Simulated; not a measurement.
**Telling isomers of C2H8SiSn apart by their spectra**

These gas-phase data were calculated for one isomer of C2H8SiSn at PBE-D3(BJ)/def2-SVP (harmonic, unscaled wavenumbers; equilibrium rotational constants with average atomic masses):

```
rotational constants            : 5.228, 1.217, 1.04 GHz
all wavenumbers above 1500 cm⁻¹ : 3083, 3074, 3065, 3065, 2970, 2969, 2055, 1634
```

Candidates:

(1) `C[SiH](C)[SnH]`, a singlet
(2) `C[SiH2][Sn][CH3]`, a singlet

Q: Which candidate do the data belong to?

A: Candidate (1). 1 mode lies between 2000 and 2380 cm⁻¹, one for each Si–H bond, while (2) has 2.

The same quantities for all candidates:

|  | rotational constants (GHz) | wavenumbers above 1500 cm⁻¹ | E above the lowest, PBE-D3(BJ)/def2-SVP (kcal/mol) |
| --- | --- | --- | --- |
| (1) | 5.228, 1.217, 1.04 | 3083, 3074, 3065, 3065, 2970, 2969, 2055, 1634 | 0.0 |
| (2) | 4.695, 1.513, 1.2 | 3091, 3079, 3074, 3055, 2975, 2960, 2113, 2071 | 3.2 |

Harmonic stretches to hydrogen usually lie a few per cent above observed fundamentals. Each candidate is one conformer. Atoms past krypton carry core potentials. Programs: an electronic-structure code.

Timing: 4 timed runs behind this (inputs of 12 atoms) took 32 to 91 s of wall time each, on 2 threads of Arm Neoverse V2. Launch command: `dft run input.yaml --threads 2 --pin off --max-ram 4350MiB --events-out events.jsonl --progress --plain --runs-dir runs`. The hosts were shared with other jobs. The program was a development build.
